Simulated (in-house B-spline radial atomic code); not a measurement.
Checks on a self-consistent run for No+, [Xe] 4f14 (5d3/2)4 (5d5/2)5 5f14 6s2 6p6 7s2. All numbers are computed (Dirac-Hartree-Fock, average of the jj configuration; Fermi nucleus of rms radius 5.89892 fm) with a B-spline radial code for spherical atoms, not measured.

| orbital | q | ε (Eh) | <1/r> | <r²> | small-component weight |
| --- | --- | --- | --- | --- | --- |
| 1s1/2 | 2 | -5527.43138 | 149.405 | 0.000192864 | 0.1628 |
| 2s1/2 | 2 | -1083.56853 | 38.7711 | 0.00278748 | 0.039239 |
| 2p1/2 | 2 | -1048.11346 | 38.8088 | 0.00187152 | 0.039502 |
| 2p3/2 | 4 | -809.52229 | 25.7009 | 0.00302269 | 0.031796 |
| 3s1/2 | 2 | -286.11189 | 13.9043 | 0.0181314 | 0.013673 |
| 3p1/2 | 2 | -269.81454 | 13.8234 | 0.016111 | 0.013656 |
| 3p3/2 | 4 | -212.88888 | 10.3508 | 0.0220881 | 0.0114 |
| 3d3/2 | 4 | -187.84784 | 10.2328 | 0.0163984 | 0.011256 |
| 3d5/2 | 6 | -177.14535 | 9.61489 | 0.0179587 | 0.010727 |
| 4s1/2 | 2 | -79.30875 | 5.94631 | 0.0823927 | 0.0051349 |
| 4p1/2 | 2 | -71.66364 | 5.84032 | 0.0811355 | 0.0050401 |
| 4p3/2 | 4 | -55.89426 | 4.68386 | 0.105674 | 0.0042238 |
| 4d3/2 | 4 | -43.92762 | 4.50513 | 0.102506 | 0.0039895 |
| 4d5/2 | 6 | -41.12913 | 4.28297 | 0.110218 | 0.0037856 |
| 4f5/2 | 6 | -25.37904 | 4.04433 | 0.0983271 | 0.0034281 |
| 4f7/2 | 8 | -24.59814 | 3.96301 | 0.101691 | 0.0033467 |
| 5s1/2 | 2 | -19.43800 | 2.67969 | 0.337527 | 0.0017644 |
| 5p1/2 | 2 | -16.19515 | 2.56628 | 0.359218 | 0.0016588 |
| 5p3/2 | 4 | -12.00663 | 2.1325 | 0.465922 | 0.0013525 |
| 5d3/2 | 4 | -7.23995 | 1.91106 | 0.560588 | 0.0011255 |
| 5d5/2 | 5 | -6.60002 | 1.82633 | 0.60482 | 0.0010583 |
| 5f5/2 | 6 | -1.13712 | 1.3573 | 1.12963 | 0.00062197 |
| 5f7/2 | 8 | -0.99347 | 1.30581 | 1.23484 | 0.00058113 |
| 6s1/2 | 2 | -3.30620 | 1.12255 | 1.63221 | 0.0004377 |
| 6p1/2 | 2 | -2.21175 | 1.01408 | 1.97655 | 0.00036648 |
| 6p3/2 | 4 | -1.48622 | 0.809958 | 2.88287 | 0.00024622 |
| 7s1/2 | 2 | -0.48313 | 0.371094 | 12.6805 | 4.9962e-05 |

Electron-electron repulsion V_ee = 12890.0846 hartree.

(1) What total energy follows from the eigenvalues?

(2) Does the Dirac virial theorem hold?

(3) What diamagnetic shielding (Lamb formula) and susceptibility (Langevin formula) do the radii give?

Answers

(1) The eigenvalues count the repulsion twice, so E = Σqε - V_ee = -23845.024 - 12890.085 = -36735.109 hartree; the run printed -36735.109.

(2) For a point nucleus E = -2c²Σq·w, with w the small-component weight. Here Σq·w = 0.97629 and c = 137.0360, so the ratio E/(-2c²Σq·w) is 1.001853; the finite nucleus accounts for the departure from 1.

(3) σ = (α²/3)Σq<1/r> = 956.893/(3·137.036²) = 16985 ppm, and χ = -0.79199×10⁻⁶·Σq<r²> = -57.71×10⁻⁶ cm³/mol with Σq<r²> = 72.867 bohr². Both are non-relativistic formulas without the paramagnetism of open shells; for so heavy an element the full relativistic shielding is larger by tens of per cent and can be twice as large.

The calculation behind this took 2.2 s of wall time on one thread (processor not recorded).
